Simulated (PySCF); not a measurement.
C6F6.
Z-matrix (Å and degrees, GFN2-xTB geometry), rows numbered from 1:
```
F 
C   1  1.3296
C   2  1.3932  1  120.02
F   3  1.3296  2  120.04  1     0.08
C   3  1.3931  2  120.02  1  -179.95
F   5  1.3295  3  120.03  2  -179.99
C   5  1.3928  3  120.00  2    -0.03
F   7  1.3294  5  120.02  3   180.00
C   7  1.3929  5  119.98  3     0.07
F   9  1.3294  7  120.00  5   179.98
C   9  1.3930  7  120.03  5    -0.04
F  11  1.3296  2  120.01  1    -0.05
```

NICS = −σ at a ghost point: NICS(0) at the centroid of the ring atoms, NICS(1) 1 Å to either side along the normal of their mean plane, zz for the tensor component along that normal. Level: GIAO PBE0/pcSseg-1 (PySCF, non-relativistic, gas phase) on the GFN2-xTB geometry, one conformer.

Ring bond lengths (Å), with Mayer bond orders in brackets: C2–C3 1.393 (1.34), C3–C5 1.393 (1.34), C5–C7 1.393 (1.34), C7–C9 1.393 (1.34), C9–C11 1.393 (1.34), C11–C2 1.393 (1.34).

Problem. Give the NICS values of each ring in ppm.

Solution. 
```tsv
ring	type	NICS(0)	NICS(1), two faces	NICS(1)zz, two faces	rms pucker (Å)	centre to ring atoms, mean (Å)
C2–C3–C5–C7–C9–C11	6-membered carbocycle; formal bonds all aromatic	-17.3	-12.1 / -12.1	-24.0 / -24.0	0.00	1.39
```

Problem. What do they say, and how far can they be read as aromaticity?

Solution. 
- C2–C3–C5–C7–C9–C11: mean NICS(1)zz -24.0 ppm, shielded, aromatic by this magnetic criterion (flat ring, no four-coordinate atom). NICS(0) lies 5 ppm below the mean NICS(1).

Problem. How equal are the bonds by HOMA? HOMA takes Krygowski's 1993 parameters.

Solution. 
- C2–C3–C5–C7–C9–C11: HOMA 0.99 = 1 − EN − GEO, with mean bond length 1.393 Å, EN = α(Ropt − mean)² = 0.007 and GEO = α × variance = 0.000. The geometric and the magnetic index point the same way.

Problem. At the second NICS(1) probe listed for ring C2–C3–C5–C7–C9–C11, 1 Å off the ring, what do the in-plane components average?

Solution. The isotropic value is a third of the trace: (3 × -12.1 − (-24.0))/2 = -6.1 ppm.

Problem. List the ring angles and the Hirshfeld charges of the ring atoms.

Solution. 
- C2–C3–C5–C7–C9–C11: C2 120.0° (+0.058 e), C3 120.0° (+0.058 e), C5 120.0° (+0.058 e), C7 120.0° (+0.058 e), C9 120.0° (+0.058 e), C11 120.0° (+0.058 e); sum 720.0° against 720° for a flat convex ring.

Problem. How shielded are the nuclei of the rings and their hydrogens (means over atoms taken as equivalent)?

Solution. 
| atoms | environment | σ isotropic (ppm) | principal values of the symmetric part, first atom (ppm) |
| --- | --- | --- | --- |
| C2 (×6) | aromatic C–F carbon | 38.3 | 0.8, 15.7, 98.5 |

Time and hardware: the PBE0/pcSseg-1 NMR shielding run behind this (12 atoms in its input) took 32 s (wall time) on one thread (processor not recorded).
